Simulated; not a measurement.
**One elementary step**

Start structure (Si₂NH₁₁O, closed shell), relaxed at PBE0-D4/def2-TZVP:

```
15
angstrom
Si -0.1578 -0.4890 -1.9819
H -0.4336 -1.5906 -1.0209
H -1.4344 0.0692 -2.4909
H 0.5584 -1.1046 -3.1392
Si 1.1887 1.1552 -1.0059
H -1.0514 0.1568 1.1715
O -1.4141 0.6764 0.4206
H -0.0848 -1.8522 1.6798
N -0.2084 -1.0540 2.2920
H 0.5063 2.4738 -0.9335
H 1.6163 0.7595 0.3650
H 2.4399 1.3547 -1.7962
H -1.5509 1.5677 0.7467
H 0.7149 -0.7445 2.5707
H -0.6889 -1.3785 3.1220
```

The step: Si₂H₆ ([SiH3][SiH3]) + H₂O + NH₃ → Si₂H₆O ([OH][SiH2][SiH3]) + NH₃ + H₂; bonds formed: Si1–O7, H2–H8, H6–N9; bonds broken: Si1–H2, H6–O7, H8–N9. Computed with an electronic-structure code (basis: def2-TZVPP and def2-QZVPP); correlated methods freeze the cores. Extrapolation: Hartree–Fock as exp(−7.88 √X), correlation as X^−2.97. Energies below are by CCSD(T) at an estimated basis limit (MP2 extrapolated from triple and quadruple zeta, plus CCSD(T) − MP2 in triple zeta).

Q: What are the electronic barrier and the energy of the step, from the start structure to the end structure? (An estimate is asked for; the value comes from the calculation.)

A: Computed: Barrier 127.1 kJ/mol; step energy -32.3 kJ/mol (downhill); reverse barrier, their difference, 159.4 kJ/mol. Barrier and step energy count from the start structure, the reverse barrier from the end structure.

The saddle point: One imaginary mode of 263i cm⁻¹.
```tsv
pair	start (Å)	saddle (Å)	end (Å)
Si1–O7	2.95	1.79	1.67
H2–H8	2.74	1.52	0.75
H6–N9	1.85	1.12	1.01
Si1–H2	1.49	1.64	4.46
H6–O7	0.98	1.40	2.29
H8–N9	1.01	1.06	2.97
```

Zero-point energy (harmonic, PBE0-D4): ZPE is 290.6 kJ/mol at the start and 288.3 kJ/mol at the saddle, so the barrier goes from 127.1 to 124.9 kJ/mol.

No T1 diagnostic of these runs exceeds 0.013.

Labels in which every atom is bracketed show which atoms are joined, not bond orders.

For scale, one of the runs: CCSD(T)/def2-TZVPP, 300 basis functions, launched by `dft run in.yaml --threads 8 --pin off --events-out ev --progress --plain --max-ram 19148MiB`. Hardware: 8 CPU threads of an Arm Neoverse V2, shared host. Wall time 2.4 min; peak host memory 9.9 GiB.
